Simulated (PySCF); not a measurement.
H8Si3, charge +1, doublet, geometry from GFN2-xTB (a state made from the parent by changing its charge; the spin is typed, not shown lowest).

Input for PySCF:
```python
from pyscf import gto, scf, dft, solvent

mol = gto.Mole()
mol.atom = '''
    Si    1.72970700    0.88632690   -0.02570099
    Si    0.21379199   -1.03907901   -0.12106423
    Si   -1.93525910    0.11270432    0.14209921
    H     3.05477237    0.29246878   -0.14008456
    H     1.35648416    1.72359881   -1.16140085
    H     1.47238649    1.51610692    1.26561358
    H     0.47009202   -2.03242159    0.92458347
    H     0.31768446   -1.79635619   -1.37067855
    H    -2.00263957    1.06104696   -0.96534658
    H    -1.86669223    0.75613159    1.45031695
    H    -2.91744618   -0.95990614    0.06232071
'''
mol.basis = '6-31g*'
mol.charge = 1
mol.spin = 1
mol.verbose = 4
mol.build()

mf = dft.UKS(mol)
mf.xc = 'pbe'
mf = mf.PCM()
mf.with_solvent.method = 'IEF-PCM'
mf.with_solvent.eps = 1.8819
mf.with_solvent.r_probe = 0.5
mf.kernel()
```

### Question
What does this run give for the total energy, number of basis functions, HOMO energy, nuclear repulsion energy, Mulliken (on the basis functions themselves) charges in atom order?

### Answer

| Property | Value |
|---|---|
| total energy | -872.4276 Eh |
| number of basis functions | 70 |
| HOMO energy | -10.73 eV |
| nuclear repulsion energy | 190.6905 Eh |
| Mulliken (on the basis functions themselves) charges in atom order | Si1 0.24, Si2 0.08, Si3 0.24, H4 0.06, H5 0.05, H6 0.05, H7 0.07, H8 0.07, H9 0.05, H10 0.05, H11 0.06 |

These values belong to the state on which the SCF converged, which isn't shown to be the lowest.
